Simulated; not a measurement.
Reactions of `O[Si](F)(Cl)O[SiH3]`.

Isolated molecules relaxed with PBE0-D4/def2-TZVP; ΔE leaves out vibrations. CCSD(T)/CBS is the MP2 limit (def2-TZVPP, def2-QZVPP) plus CCSD(T) − MP2 in def2-TZVPP, frozen cores. This one scheme is used for every species, atoms too. Functionals use def2-TZVPP. B3LYP here is the variant with VWN-RPA as its local correlation; programs differ in this. Open shells (•) are unrestricted, without spin–orbit coupling. Spin–orbit coupling would lower the free atoms: a little for Cl, F, O, Si. For Br outer-core shells are correlated without core-valence functions, so the limit isn't a true one: a few kJ/mol of doubt a bond, and 10 to 20 or more in all where bonds break to atoms. Scalar relativity is left out up to krypton. Each species was taken in one conformer, which may not be the lowest.

| reaction | CCSD(T)/CBS(def2) (kJ/mol) |
| --- | --- |
| `O[Si](F)(Cl)O[SiH3]` → Cl• + F• + 4 H• + 2 O• + 2 Si• | 3889 |
| `O[Si](F)(Cl)O[SiH3]` + `CC#CS` → `CC#CS[SiH3]` + `O[Si](O)(F)Cl` | 44 |
| `O[Si](F)(Cl)O[SiH3]` + CH₃NH₂ → `CN[Si](O)(F)Cl` + `O[SiH3]` | 57 |
| `O[Si](F)(Cl)O[SiH3]` + HBr → `O[Si](F)(Cl)Br` + `O[SiH3]` | 44 |
| `O[Si](F)(Cl)O[SiH3]` + `OB(S)S` → `[SiH3]OB(S)S` + `O[Si](O)(F)Cl` | ? |
| `O[Si](F)(Cl)O[SiH3]` + `N=C(O)F` → `O/C(F)=N/[SiH3]` + `O[Si](O)(F)Cl` | 54 |
| `O[Si](F)(Cl)O[SiH3]` + H₂O → `O[Si](O)(F)O[SiH3]` + HCl | -16 |
| `O[Si](F)(Cl)O[SiH3]` + `O[SiH3]` → `F[Si](Cl)(O[SiH3])O[SiH3]` + H₂O | ? |
| `O[Si](F)(Cl)O[SiH3]` + `C=C` → `C=C[Si](O)(Cl)O[SiH3]` + H–F | ? |
| `O[Si](F)(Cl)O[SiH3]` + `NCN` → `NCN[SiH3]` + `O[Si](O)(F)Cl` | 59 |

(1) Fill in the missing values. (An estimate is asked.)

Largest T1 diagnostic: 0.013, for `O/C(F)=N/[SiH3]`.

## Answers

(1) The calculation gave: `O[Si](F)(Cl)O[SiH3]` + `OB(S)S` → `[SiH3]OB(S)S` + `O[Si](O)(F)Cl`: +13.9 kJ/mol; `O[Si](F)(Cl)O[SiH3]` + `O[SiH3]` → `F[Si](Cl)(O[SiH3])O[SiH3]` + H₂O: -25.7 kJ/mol; `O[Si](F)(Cl)O[SiH3]` + `C=C` → `C=C[Si](O)(Cl)O[SiH3]` + H–F: +135.8 kJ/mol.

Wall-clock times of runs on species here (2 to 14 atoms): PBE0-D4/def2-TZVPP single point (22 runs), 0.15 to 11 s each on 2 to 4 threads, plus one NVIDIA H100 GPU for 3 of the runs; PBE0-D4/def2-TZVP vibrational analysis (13 runs), 0.8 s to 3.5 min each on 2 to 4 threads. They ran on various AMD EPYC and Arm Neoverse processors (where recorded). Some hosts and some GPUs were shared, so the times are rough. The program was a development build.
